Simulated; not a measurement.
All-electron atom: the iodine ion I4+ in [Kr] 4d9.5 5s2 5p1 4f0.5 (fractional occupations, a model configuration). All-electron calculation, Dirac Kohn-Sham, BLYP, spin-unpolarised, spherical densities, point nucleus; open shells fill j = l - 1/2 first. Program: a radial shooting solver on a logarithmic mesh with Libxc functionals.

Spin-orbit splittings of the eigenvalues, e(l+1/2) - e(l-1/2), with zeta = 2 splitting/(2l+1) and mean radii in bohr:

shell  occ.  splitting (eV)  zeta (eV)  <r> j=l-1/2  <r> j=l+1/2
2p        6           298.9      199.3      0.09845       0.1041
3p        6           56.27      37.51       0.3040       0.3155
3d       10           11.84      4.736       0.2864       0.2900
4p        6           11.09      7.394       0.7693       0.7970
4d      9.5           1.769     0.7075       0.9002       0.9108
4f      0.5         0.07154    0.02044        1.835        1.845
5p        1           1.664      1.109        1.973        2.036
5d        0          0.2096    0.08386        2.643        2.664

Run time: the run behind this took 0.17 s of wall time on one thread (processor not recorded).
